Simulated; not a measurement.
`C[S][Sn][OH]` + H–F → `C[S][Sn][F]` + H₂O at 600 K and 1 bar (ligand exchange at the Sn–O bond).

Calculated with an electronic-structure code (gas phase, PBE0-D4/def2-TZVP geometries, no zero-point term in ΔE). CBS: MP2 limit from def2 TZ/QZ plus the TZ coupled-cluster correction, frozen cores. This one scheme is used for every species. Elements past krypton have def2 core potentials. For Sn outer-core shells are correlated without core-valence functions, which leaves a few kJ/mol of doubt a bond. One conformer a species, not always the lowest.

```json
{"species": "`C[S][Sn][OH]`", "CCSD(T)/CBS energy (Eh)": "-727.49807", "H − E (kJ/mol)": "189.5", "S (J/(mol·K))": "427.3"}
{"species": "H–F", "CCSD(T)/CBS energy (Eh)": "-100.39570", "H − E (kJ/mol)": "42.3", "S (J/(mol·K))": "194.0"}
{"species": "`C[S][Sn][F]`", "CCSD(T)/CBS energy (Eh)": "-751.53065", "H − E (kJ/mol)": "155.2", "S (J/(mol·K))": "411.5"}
{"species": "H₂O", "CCSD(T)/CBS energy (Eh)": "-76.37941", "H − E (kJ/mol)": "76.8", "S (J/(mol·K))": "212.8"}
```

H − E and S are ideal-gas, rigid-rotor, harmonic terms from PBE0-D4/def2-TZVP, for one conformer and one mirror image of each species. 1 Eh = 2625.50 kJ/mol, R = 8.31446 J/(mol·K).

**Question.** By hand: ΔE, ΔH, ΔS and ΔG.

**Answer.** ΔE = (-751.53065) + (-76.37941) − (-727.49807) − (-100.39570) = -0.01629 Eh = -42.8 kJ/mol. Δ(H − E) = 155.2 + 76.8 − 189.5 − 42.3 = 0.2, so ΔH = -42.6 kJ/mol. ΔS = 411.5 + 212.8 − 427.3 − 194.0 = 3.0 J/(mol·K). ΔG = -42.6 − 600 × (3.0)/1000 = -44.4 kJ/mol.

**Question.** By hand: the equilibrium constant, and the temperature at which ΔG would vanish if ΔH and ΔS stayed fixed.

**Answer.** log₁₀ K = −ΔG/(RT ln 10) = 3.9. ΔH and −TΔS have one sign here, so there is no such temperature.

The number of gas molecules stays the same, so ΔS is small and ΔH decides. A doubt of 5 kJ/mol in ΔE shifts log₁₀ K by 0.4 here. Other conformers and mirror images would add mixing entropy, several J/(mol·K) or more a flexible species. These are equilibria of isolated gas molecules and say nothing of rates. Largest T1 diagnostic: 0.016 (customary marks: 0.02 for closed shells, 0.045 for open ones).

ΔS is within the doubt of such terms, so its sign, and with it that verdict, could turn.

Wall-clock times of runs on species here (2 to 8 atoms): PBE0-D4/def2-TZVP relaxation (4 runs), 0.76 to 37 s each; PBE0-D4/def2-TZVP vibrational analysis (4 runs), 0.8 s to 2.3 min each. They ran on 2 to 4 threads of Intel Xeon Platinum 8259CL (where recorded). Some hosts were shared, and the program was a development build.
